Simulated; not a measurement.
An input meant for the cluster SiMo₃ (charge 0, singlet).

```yaml
crystal:
  periodic: [false, false, false]
  atoms:
    - {symbol: Mo, position_ang: [-0.996207, -0.907657, 0.357250]}
    - {symbol: Mo, position_ang: [1.135103, -0.760658, -0.276687]}
    - {symbol: Mo, position_ang: [0.292977, 0.726683, 1.153331]}
    - {symbol: Xx, position_ang: [-0.431874, 0.941632, -1.233893]}
basis:
  gaussian: {orbitals: def2-TZVP, final_grid: {core_spheres: 20, valence_spheres: 16, degree: 47}}
hamiltonian: {xc: {name: B3LYP5}}
scf: {lower_state_search: off}
output: {forces: true}
```

```sh
$ dft run in.yaml --threads 4 --pin off --events-out ev --progress --plain --max-ram 3916MiB
```

Shortened log:

```
Error: YAML parse error: error: line 7 column 16: `Xx` is not an element symbol (H … Og, case-exact)
 --> <input>:7:16
5 |     - {symbol: Mo, position_ang: [1.135103, -0.760658, -0.276687]}
6 |     - {symbol: Mo, position_ang: [0.292977, 0.726683, 1.153331]}
7 |     - {symbol: Xx, position_ang: [-0.431874, 0.941632, -1.233893]}
8 | basis:
9 |   gaussian: {orbitals: def2-TZVP, final_grid: {core_spheres: 20, valence_spheres…
```

In this input an element symbol is wrong. The input was rejected before any iteration.

Cost: the run behind this (4 atoms in its input) lasted 0.05 s of wall time on 4 threads of Intel Xeon 6975P-C. The host was shared, so the time is rough. The program was a development build.
